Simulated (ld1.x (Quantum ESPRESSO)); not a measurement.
u(r) = r·R(r): atom against pseudo-atom (americium (Am))

Columns: radius, all-electron u(r) and pseudo u(r) of the 7p shell (level -16.30 eV) of americium in the configuration [Xe] 4f14 5d10 5f6 6s2 6p6 6d0 7s0 7p0; PBEsol, scalar-relativistic, PAW scheme, ld1.x (Quantum ESPRESSO) 7.5.

| r (bohr) | all-electron | pseudo |
| --- | --- | --- |
| 0.158 | -0.0092 | 0.0016 |
| 0.315 | 0.0915 | 0.0060 |
| 0.473 | -0.1601 | 0.0124 |
| 0.630 | -0.1851 | 0.0190 |
| 0.788 | -0.0281 | 0.0243 |
| 0.945 | 0.1531 | 0.0260 |
| 1.102 | 0.2794 | 0.0222 |
| 1.260 | 0.3323 | 0.0109 |
| 1.418 | 0.3198 | -0.0092 |
| 1.575 | 0.2599 | -0.0387 |
| 1.732 | 0.1698 | -0.0779 |
| 1.890 | 0.0631 | -0.1263 |
| 2.047 | -0.0480 | -0.1819 |
| 2.205 | -0.1570 | -0.2434 |
| 2.362 | -0.2573 | -0.3074 |
| 2.520 | -0.3467 | -0.3719 |
| 2.678 | -0.4231 | -0.4332 |
| 2.835 | -0.4854 | -0.4883 |
| 2.992 | -0.5346 | -0.5349 |
| 3.150 | -0.5713 | -0.5713 |
| 3.308 | -0.5962 | -0.5962 |
| 3.465 | -0.6101 | -0.6101 |
| 3.622 | -0.6147 | -0.6147 |
| 3.780 | -0.6110 | -0.6110 |
| 3.938 | -0.6002 | -0.6002 |
| 4.095 | -0.5838 | -0.5838 |

**Question.** How many radial nodes do the two functions have?

**Answer.** The all-electron 7p function has n − l − 1 = 5 (the table is too coarse to show those close to the nucleus); the pseudo-wave has 1, since 1 lower shell of the same l stays in the valence.

**Question.** At about which radius was the pseudo-wave matched?

**Answer.** 3.15 bohr. The columns agree to 0.0005 from 2.99 bohr on; several derivatives are matched, so the curves merge somewhat inside the radius.

**Question.** Is the pseudo-wave norm-conserving?

**Answer.** No, it belongs to a PAW set: the norm inside the radius is not constrained, and the difference is carried by the augmentation charge.

Timing: the calculation behind this took 1.4 s (wall time) on one thread (processor not recorded).
